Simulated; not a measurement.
The nobelium ion No77+, configuration [Ar] 3d7.

All-electron calculation, Dirac Kohn-Sham, SOGGA, spin-unpolarised, spherical densities, finite nucleus; open shells fill j = l - 1/2 first; Fermi nuclear charge, rms radius 5.9 fm (estimated from 0.836 A^(1/3) + 0.57 fm). Program: a radial shooting solver on a logarithmic mesh with Libxc functionals.

Energy parts (eV):
total: -823270.42
kinetic: 1118180.61
electron-nucleus: -2030449.90
Hartree: 98257.34
exchange-correlation: -9258.47

Orbitals (lengths in bohr, moments of r in powers of bohr):
\begin{tabular}{lrrrrrr}
orbital & occ. & eigenvalue (eV) & <r> & <r^4> & <1/r> & <r^2> \\ \hline
1s1/2 & 2 & -155511.9 & 0.01162 & 1.108e-07 & 149.4 & 0.0001930 \\
2s1/2 & 2 & -35002.84 & 0.04768 & 0.00001393 & 38.94 & 0.002769 \\
2p1/2 & 2 & -34164.22 & 0.03790 & 7.622e-06 & 39.04 & 0.001850 \\
2p3/2 & 4 & -27626.68 & 0.04945 & 0.00001744 & 25.83 & 0.002981 \\
3s1/2 & 2 & -13044.53 & 0.1217 & 0.0004413 & 14.44 & 0.01711 \\
3p1/2 & 2 & -12682.07 & 0.1131 & 0.0003593 & 14.37 & 0.01505 \\
3p3/2 & 4 & -11019.54 & 0.1318 & 0.0006258 & 10.83 & 0.02019 \\
3d3/2 & 4 & -10497.25 & 0.1123 & 0.0003672 & 10.68 & 0.01469 \\
3d5/2 & 3 & -10171.24 & 0.1176 & 0.0004265 & 10.05 & 0.01599 \\
\end{tabular}

The highest occupied level is 3d5/2 at -10171.2 eV. The electron density at the nucleus is 1.43e+07 e/bohr^3.

Run time: the run behind this took 0.09 s of wall time on one thread (processor not recorded).
